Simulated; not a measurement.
C2H5GeN can be A, `[GeH3][CH]1C=N1`, or B, `[CH3][GeH]1[CH]=[N]1`.

Isolated molecules relaxed with PBE0-D4/def2-TZVP; ΔE leaves out vibrations. CCSD(T)/CBS adds triple-zeta CCSD(T) − MP2 to the extrapolated MP2 energy (def2 sets, frozen cores). DFT in def2-TZVPP. For Ge outer-core shells are correlated without core-valence functions, which leaves a few kJ/mol of doubt a bond. Scalar relativity is left out up to krypton.

(1) Which isomer does CCSD(T)/CBS put lower? Give the gap. (An estimate is asked.)

(2) Give E(B) − E(A) in kJ/mol with CCSD(T)/def2-TZVPP, MP2/def2-TZVPP, PBE0-D4, LDA (SPW92), CCSD(T)/def2-SVP, CCSD/def2-TZVPP, BLYP-D4. (Estimate.)

(3) Does the order hold for the free energy at 298.15 K (harmonic terms from PBE0-D4)? (An estimate is asked.)

Largest T1 diagnostic: 0.015.

Answers

(1) The program gave: B, by 89.7 kJ/mol.

(2) The calculation gave: CCSD(T)/def2-TZVPP -84.1, MP2/def2-TZVPP -86.8, PBE0-D4 -80.0, LDA (SPW92) -83.2, CCSD(T)/def2-SVP -61.9, CCSD/def2-TZVPP -78.4, BLYP-D4 -88.2. None reverses the order clearly.

(3) The program gave: Yes: G(B) − G(A) = -79.5 kJ/mol.

In def2-TZVPP, CCSD(T) changes the Hartree–Fock value by −23.4 kJ/mol (the triples alone add −5.7 kJ/mol) and MP2 changes it by −26.1 kJ/mol. Leaving LDA and LC-ωPBE aside and taking each functional with its dispersion term where it has one, the values, not all of them listed here, spread over 19.6 kJ/mol, from r2SCAN-D4 to ωB97X-V.

Wall-clock times of runs on species here (9 atoms): BLYP-D4/def2-TZVPP single point (2 runs), 2.3 to 2.8 s each; r2SCAN-D4/def2-TZVPP single point (2 runs), 4.9 to 7 s each; wB97X-V/def2-TZVPP single point (2 runs), 8 to 11 s each; PBE0-D4/def2-TZVP vibrational analysis (2 runs), 2.5 to 3 min each. They ran on 2 threads of Arm Neoverse V1 or Intel Xeon Platinum 8375C. The hosts were shared, and the program was a development build.
